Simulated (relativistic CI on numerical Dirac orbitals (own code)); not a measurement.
## One change at a time: Fr70+

Base calculation: Dirac-Coulomb-Breit CI, separate exchange-only KLI orbitals for each configuration, model QED, unscaled Slater integrals.

Configurations in the expansion (outside the closed core [Ne]): 3s²3p⁵, 3s²3p⁴3d, 3s3p⁶, 3s3p⁵3d, 3s3p⁴3d², 3p⁶3d, 3s²3p³3d4p, 3s²3p⁴4s, 3s3p⁴3d4s, 3p⁶4s, 3s²3p⁴4p, 3p⁶4p, 3s²3p³3d², 3s²3p²3d³, 3s3p³3d³, 3s²3p²3d²4s, 3s²3p²3d²4p. Double excitations out of closed p, d and f shells are left out; levels of such configurations are missing from the list, as are those of other unlisted configurations, and high levels can miss mixing partners.

Variants: (1) Breit term removed. Shifts of the energy above 3s²3p⁵ ²P°3/2, in eV, for the lowest level and the first level of each name with at least 55 % of one term (blank where a level changes its place among those of its configuration and J or its character, or is not in the variant):

```tsv
Level	Base	Δ(1)
3s²3p⁵ ²P°3/2	0.00	0.00
3s²3p⁴3d ⁴F9/2	462.70	+7.40
3s²3p⁴3d ²P1/2	473.49	+5.89
3s²3p⁴3d ²D5/2	499.10	+5.49
3s²3p⁵ ²P°1/2	768.87	+7.60
3s3p⁶ ²S1/2	1018.25	+2.83
3s²3p⁴3d ⁴D1/2	1046.36	+9.36
3s²3p⁴3d ²G7/2	1068.42	+12.07
3s²3p⁴3d ²G9/2	1235.46	+15.86
```

At this charge energies of transitions that change n are usually good to better than 1 %, and those within a shell (Δn = 0) to a few per cent.

Ionisation energy from the two ground configurations alone: base 8641.26 eV; Breit term removed 8652.19 eV. The NIST ASD value (theoretical) is 8640 eV.

LS names give the leading component of a level, which can be under half, so a name can repeat, a term be missing and a line seem to break the LS rules.

Run times: of two timed runs behind this, the shorter took 1.6 s of wall time and the longer 2.1 s, on one thread of Arm Neoverse N1. The hosts were shared, so the times are rough.
